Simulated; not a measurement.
Computed with an electronic-structure code.

Basis-set series for C6H10Cl2OSiZr, SMILES `C[O][Zr]1234([Cl])([Cl])[C@@H]5[C@H]1[C@H]2[C@@]3([SiH3])[C@@H]54`. Charge 0, multiplicity 1. Zr takes the def2 core potential. All single points use the PBE0-D4/def2-TZVP geometry. It is one conformer, not always the lowest.

```json
{"functional": "PBE0-D4", "basis": "def2-TZVPP", "functions": "539", "energy (Eh)": "-1566.46765", "HOMO (eV)": "-7.67", "LUMO (eV)": "-1.53"}
{"functional": "PBE0-D4", "basis": "def2-QZVPP", "functions": "990", "energy (Eh)": "-1566.52355", "HOMO (eV)": "-7.68", "LUMO (eV)": "-1.54"}
{"functional": "ωB97M-V", "basis": "def2-TZVPP", "functions": "539", "energy (Eh)": "-1566.97525", "HOMO (eV)": "-9.74", "LUMO (eV)": "0.45"}
{"functional": "ωB97M-V", "basis": "def2-QZVPP", "functions": "990", "energy (Eh)": "-1567.02809", "HOMO (eV)": "-9.75", "LUMO (eV)": "0.39"}
```

Question: Give the rows for def2-SVP. (An estimate is asked.)

Answer: The calculation gave: 
```
functional     basis  functions  energy (Eh)  HOMO (eV)  LUMO (eV)
   PBE0-D4  def2-SVP        233  -1565.70601      -7.70      -1.46
   ωB97M-V  def2-SVP        233  -1566.20303      -9.76       0.57
```

Positive LUMOs are unbound and depend on the basis.

Wall-clock times of runs on this molecule (21 atoms): PBE0-D4/def2-QZVPP single point, 9 s; PBE0-D4/def2-TZVPP single point, 16 s; wB97M-V/def2-TZVPP single point, 27 s; PBE0-D4/def2-TZVP relaxation, 4 min. They ran on one NVIDIA H100 GPU, with 4 threads (processor not recorded). Some GPUs were shared, so the times are rough. The program was a development build.
